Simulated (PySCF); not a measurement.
# Quadrupole couplings in SMILES [CH3][Sn]([CH3])([CH3])[Cl], C₃H₉ClSn

Atoms are numbered as in `[CH3:1][Sn:2]([CH3:3])([CH3:4])[Cl:5]`. Hydrogens are named by the atom that carries them.

Calculated values (PySCF 2.14.0): field gradients with picture change, BHandHLYP/pcJ-1 (dyall-v2z on Sn, pcJ-1 with s functions decontracted on Cl), spin–orbit X2C-1e with SNSO screening, isolated molecule, finite nuclei, structure from PBE0-D3(BJ)/def2-SVP.

Quadrupole moments (barn): 35Cl -0.08165.

(1) Give Vzz, the asymmetry η and eQq/h.

(2) Where would the pure NQR of 35Cl at Cl5 lie?

(3) What do the heavy atoms' gradients become without picture change?

## Answers

(1) 
| nucleus | atoms | Vzz (au) | η | eQq/h (MHz) |
| --- | --- | --- | --- | --- |
| 35Cl | Cl5 | 2.072 | 0.00 | -39.8 |

(2) I = 3/2: ν = ½|eQq/h|(1 + η²/3)^½ = 20 MHz, an estimate for the free molecule; solids mostly lie some per cent lower.

(3) 
```json
{"atoms": "Sn2", "with picture change": "3.913", "without": "4.272"}
```

Vzz in au. Without picture change the untransformed operator acts on decoupled orbitals, whose amplitude near the nucleus is too large.

The PySCF run behind this (14 atoms in its input) took 5.4 min of wall time on one thread of Arm Neoverse V2, with a peak memory of 2 GiB. The host was shared with other jobs, which can slow a run.
